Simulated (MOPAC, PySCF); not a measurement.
[Zr(OCH3)4], neutral singlet in the gas phase. 

Cartesian coordinates (Å):
```xyz
21

Zr    -0.5044    -0.5293    -0.3243
O      0.1726     0.8541    -1.5025
C      0.6621     1.8392    -2.3464
H      0.6580     1.5023    -3.4003
H      1.7025     2.1104    -2.0846
H      0.0501     2.7591    -2.2857
O     -2.0850     0.1194     0.5930
C     -3.2157     0.5839     1.2473
H     -3.4371     1.6320     0.9696
H     -3.0861     0.5478     2.3457
H     -4.1040    -0.0253     0.9937
O     -0.9602    -2.0999    -1.3664
C     -1.2854    -3.2236    -2.1106
H     -0.6659    -4.0920    -1.8164
H     -1.1259    -3.0482    -3.1915
H     -2.3463    -3.5047    -1.9690
O      0.8555    -0.9907     0.9789
C      1.8277    -1.3141     1.9129
H      1.4670    -1.1382     2.9441
H      2.7405    -0.7057     1.7683
H      2.1184    -2.3789     1.8361
```
Charge 0, spin multiplicity 1.

All levels are single points at this geometry (r2SCAN-D4/def2-SVP); Pople sets use spherical d functions. Orbital energies aren't observables, and empty levels follow the basis.

PBE-D3(BJ)/def2-TZVP in PySCF gives HOMO (eV) = -6.01.

Task: Estimate the HOMO (eV) from each of these levels: B3LYP-D3(BJ)/def2-TZVP in PySCF; TPSSh-D3(BJ)/def2-TZVP in PySCF; B3LYP/6-311+G** (LANL2DZ on Zr) in PySCF; B3LYP/6-31G* (LANL2DZ on Zr) in PySCF; B3LYP/LANL2DZ in PySCF; BP86/6-31G* (LANL2DZ on Zr) in PySCF; M06-2X/6-31G* (LANL2DZ on Zr) in PySCF; PBE/6-31G* (LANL2DZ on Zr) in PySCF; SVWN5/6-31G* (LANL2DZ on Zr) in PySCF; HF/6-31G* (LANL2DZ on Zr) in PySCF; PM6 in MOPAC; PM7 in MOPAC.

Result: 
```csv
level,HOMO (eV)
B3LYP-D3(BJ)/def2-TZVP in PySCF,-7.28
TPSSh-D3(BJ)/def2-TZVP in PySCF,-6.70
B3LYP/6-311+G** (LANL2DZ on Zr) in PySCF,-7.30
B3LYP/6-31G* (LANL2DZ on Zr) in PySCF,-7.01
B3LYP/LANL2DZ in PySCF,-6.94
BP86/6-31G* (LANL2DZ on Zr) in PySCF,-5.84
M06-2X/6-31G* (LANL2DZ on Zr) in PySCF,-8.83
PBE/6-31G* (LANL2DZ on Zr) in PySCF,-5.72
SVWN5/6-31G* (LANL2DZ on Zr) in PySCF,-5.83
HF/6-31G* (LANL2DZ on Zr) in PySCF,-11.24
PM6 in MOPAC,-9.62
PM7 in MOPAC,-9.09
```
